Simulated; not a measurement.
Values are calculated unless marked as measured or tabulated.
Cm I, configuration [Rn] 5f7 6d1 7s2.

Level of theory: scalar-relativistic Kohn-Sham, PBE, spin-polarised, spherical densities, finite nucleus; open shells are filled with parallel spins first (spin-orbit coupling, left out, can overturn this in heavy ions); Fermi nuclear charge, rms radius 5.8153 fm; hard spherical wall at 8 bohr (a radial shooting solver on a logarithmic mesh with Libxc functionals).

Energy parts (hartree):
total: -31199.5006
kinetic: 37333.1212
electron-nucleus: -79557.7724
Hartree: 11535.1557
exchange-correlation: -510.0051

Orbitals (lengths in bohr, moments of r in powers of bohr; <r^-3> diverges for s and p1/2):
orbital  occ.  eigenvalue (hartree)   <1/r>  <r^-3>      <r>
1s up       1             -4729.677   132.6       -  0.01280
1s down     1             -4729.677   132.6       -  0.01280
2s up       1             -899.1975   31.29       -  0.05371
2s down     1             -899.1962   31.29       -  0.05371
2p up       3             -735.8911   25.51   57040  0.05065
2p down     3             -735.8899   25.51   57040  0.05065
3s up       1             -230.2413   11.49       -   0.1387
3s down     1             -230.2109   11.49       -   0.1387
3p up       3             -185.3478   9.879   14070   0.1439
3p down     3             -185.3158   9.880   14070   0.1439
3d up       5             -148.8069   9.118    1502   0.1312
3d down     5             -148.7817   9.118    1502   0.1312
4s up       1             -60.19218   5.030       -   0.2989
4s down     1             -60.17258   5.028       -   0.2989
4p up       3             -45.54385   4.376    3785   0.3237
4p down     3             -45.52766   4.376    3783   0.3237
4d up       5             -31.64835   3.952   371.4   0.3351
4d down     5             -31.63030   3.952   371.3   0.3351
4f up       7             -17.24988   3.613   84.54   0.3275
4f down     7             -17.22080   3.613   84.53   0.3274
5s up       1             -13.72081   2.298       -   0.6142
5s down     1             -13.62429   2.306       -   0.6126
5p up       3              -9.10748   1.969   935.7   0.6934
5p down     3              -8.98179   1.978   945.8   0.6911
5d up       5              -4.47264   1.647   76.21   0.8057
5d down     5              -4.32112   1.656   77.22   0.8029
5f up       7              -0.27891   1.096   8.575    1.218
5f down     0              -0.12642   1.070   8.261    1.274
6s up       1              -2.08057  0.9877       -    1.341
6s down     1              -1.93217  0.9762       -    1.354
6p up       3              -0.97026  0.7743   150.6    1.672
6p down     3              -0.85644  0.7560   141.3    1.708
6d up       1              -0.07057  0.4377   4.548    2.924
6d down     0              -0.02218  0.3998   3.498    3.176
6f up       0               0.23733  0.2263  0.2402    5.029
6f down     0               0.25058  0.2303  0.3213    5.073
7s up       1              -0.15801  0.3413       -    3.612
7s down     1              -0.12691  0.3273       -    3.740
7p up       0              -0.00113  0.2705   15.24    4.432
7p down     0               0.01875  0.2643   14.36    4.524
7d up       0               0.21291  0.2896   2.764    4.786
7d down     0               0.23980  0.3023   2.926    4.686

The highest occupied level is 6d up at -1.920 eV. The configuration is held as typed, so some empty levels lie below it. The density falls to 0.001 e/bohr^3 at r = 5.18 bohr. The pressure on the wall is 0.531 GPa. The electron density at the nucleus is 9.651e+06 e/bohr^3 (large components only). The spin density at the nucleus is -2.90 e/bohr^3 (1s 0.10, 2s -3.41, 3s -23.67, 4s 23.08, 5s -90.36, 6s 64.96, 7s 26.40). Summed over all electrons, <r^2> = 91.85 bohr^2, which gives a Langevin (diamagnetic) susceptibility term of -72.7 x 10^-6 cm^3/mol. Spin moment in Bohr magnetons: 8.

Timing: the run behind this took 0.44 s of wall time on one thread (processor not recorded).
